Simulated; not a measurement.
```yaml
crystal:
  periodic: [false, false, false]
  atoms:
    - {symbol: Cu, position_ang: [-0.076820, -0.447686, -2.828790]}
    - {symbol: N, position_ang: [0.046347, 0.105278, -1.006791]}
    - {symbol: C, position_ang: [-0.053517, 0.332468, 0.152527]}
    - {symbol: C, position_ang: [0.202156, -0.131993, 1.568061]}
    - {symbol: H, position_ang: [0.222492, 0.975387, 2.074582]}
    - {symbol: H, position_ang: [0.728429, -0.482055, 2.184422]}
    - {symbol: H, position_ang: [-1.094411, -0.393657, 2.081720]}
    - {symbol: H, position_ang: [0.067873, 0.111632, -4.405747]}
basis:
  gaussian: {orbitals: "6-31G*", final_grid: {core_spheres: 5, valence_spheres: 4, degree: 11}}
total_charge: 1
magnetization: {spin_polarized: true, initial_magnetization: 1}
hamiltonian: {xc: {name: wB97}}
output: {forces: true}
```

```sh
$ dft run in.yaml --threads 4 --pin off --events-out ev --progress --plain --max-ram 3916MiB
```

It prints (some lines left out):

```
Functional definition: wB97
1048 factors; their error is unknown
264 factors; integrals over basis functions are off by at most 2.0e-3 eV
mean field evaluation 1: about -48233.0016 eV, gradient 8.0e1 eV
mean field evaluation 2: about -47415.4003 eV, gradient 3.9e2 eV
mean field evaluation 4: about -48249.2204 eV, gradient 2.7e1 eV
mean field evaluation 8: about -48251.8872 eV, gradient 1.3e0 eV
mean field evaluation 16: about -48251.8974 eV, gradient 6.7e-2 eV
mean field evaluation 32: about -48251.8989 eV, gradient 7.7e-4 eV
mean field evaluation 64: about -48251.6851 eV, gradient 2.0e0 eV
mean field -48251.89886761 eV, -1773.2245770730 hartree, gradient 3.1e-5 eV, S^2 0.756282; 6 other end points of the search recorded, 0 dependent functions left out
reference -48251.89885522 eV, -1773.2245766175 hartree; 26, 25 occupied and 63, 64 virtual orbitals, 1048 factors
Total energy: -48251.89885522 eV, -1773.2245766175 hartree
Atom 0 at    -0.076820    -0.447686    -2.828790 Å, force     0.189183     0.847871    -1.445843 eV/Å
Atom 1 at     0.046347     0.105278    -1.006791 Å, force    -1.064566     1.517625     1.821816 eV/Å
Atom 2 at    -0.053517     0.332468     0.152527 Å, force     3.067516    -4.947172    -0.977374 eV/Å
Atom 3 at     0.202156    -0.131993     1.568061 Å, force   -15.994527    12.125223    -6.092524 eV/Å
Atom 4 at     0.222492     0.975387     2.074582 Å, force    -0.234008    -2.137456    -0.864036 eV/Å
Atom 5 at     0.728429    -0.482055     2.184422 Å, force    10.023915    -7.348937     7.569437 eV/Å
Atom 6 at    -1.094411    -0.393657     2.081720 Å, force     4.154711     0.573012    -1.956240 eV/Å
Atom 7 at     0.067873     0.111632    -4.405747 Å, force    -0.142224    -0.630166     1.944764 eV/Å
Dipole moment:    -0.110791    -0.166091     0.720965 e Å
```

Hardware: 4 threads of Arm Neoverse V2 on a shared host. Wall time 3 s.

The 6-31G sets use Cartesian d functions.

The dipole of an ion depends on the origin.
